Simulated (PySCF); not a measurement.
Vertical excitations of a molecule C3H4BFO2 from TDA-PBE/def2-SVPD (PySCF), as energy in eV (oscillator strength): 5.38 (0.079), 6.11 (0.002), 6.26 (0.031), 6.61 (0.089), 6.77 (0.013), 7.03 (0.009), 7.46 (0.030), 7.48 (0.045), 7.71 (0.023), 7.75 (0.007). Lowest triplet (TDA): 3.80 eV. Geometry: PBE0-D3(BJ)/def2-SVP. Other conformers were not sampled.

Identify the compound among the candidates.
(A) CC1=COB(F)O1
(B) FB1C=COCO1
(C) C[C@@H]1OC(=O)B1F
(D) C=COB(F)C=O

B, FB1C=COCO1
